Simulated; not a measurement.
All-electron atom: Yb69+ in 1s1 (the NIST ground configuration). Method: scalar-relativistic Kohn-Sham, PBE, spin-polarised, spherical densities, finite nucleus; open shells are filled with parallel spins first (spin-orbit coupling, left out, can overturn this in heavy ions); Fermi nuclear charge, rms radius 5.3108 fm; computed with a radial shooting solver on a logarithmic mesh with Libxc functionals.

Normalised radial functions P(r) = r R(r), r in bohr:

| r | 1s up |
|---|---|
| 0.0009653 | 1.5786 |
| 0.001046 | 1.6817 |
| 0.001124 | 1.7794 |
| 0.001208 | 1.8821 |
| 0.001298 | 1.9898 |
| 0.001406 | 2.1155 |
| 0.001511 | 2.2343 |
| 0.001624 | 2.3583 |
| 0.001759 | 2.5025 |
| 0.00189 | 2.6381 |
| 0.002031 | 2.7790 |
| 0.0022 | 2.9419 |
| 0.002365 | 3.0940 |
| 0.002541 | 3.2512 |
| 0.002731 | 3.4132 |
| 0.002958 | 3.5985 |
| 0.003179 | 3.7695 |
| 0.003417 | 3.9442 |
| 0.003701 | 4.1417 |
| 0.003977 | 4.3217 |
| 0.004274 | 4.5031 |
| 0.00463 | 4.7049 |
| 0.004976 | 4.8856 |
| 0.005348 | 5.0641 |
| 0.005747 | 5.2390 |
| 0.006225 | 5.4270 |
| 0.00669 | 5.5887 |
| 0.00719 | 5.7412 |
| 0.007788 | 5.8974 |
| 0.00837 | 6.0237 |
| 0.008995 | 6.1340 |
| 0.009744 | 6.2350 |
| 0.01047 | 6.3038 |
| 0.01125 | 6.3491 |
| 0.01209 | 6.3688 |
| 0.0131 | 6.3578 |
| 0.01408 | 6.3162 |
| 0.01513 | 6.2430 |
| 0.01639 | 6.1230 |
| 0.01761 | 5.9794 |
| 0.01893 | 5.8021 |
| 0.0205 | 5.5661 |
| 0.02204 | 5.3201 |
| 0.02368 | 5.0446 |
| 0.02545 | 4.7424 |
| 0.02757 | 4.3802 |
| 0.02963 | 4.0352 |
| 0.03184 | 3.6778 |
| 0.03449 | 3.2729 |
| 0.03706 | 2.9083 |
| 0.03983 | 2.5499 |
| 0.04315 | 2.1662 |
| 0.04637 | 1.8400 |
| 0.04983 | 1.5369 |
| 0.05355 | 1.2607 |
| 0.05801 | 0.9889 |
| 0.06234 | 0.7773 |
| 0.067 | 0.5974 |
| 0.07258 | 0.4333 |
| 0.07799 | 0.3157 |

1s up: eigenvalue -71187 eV, 0 radial nodes, <r> = 0.0194 bohr, 90 % of the charge inside 0.0352 bohr.

Cost: the run behind this took 0.04 s of wall time on one thread (processor not recorded).
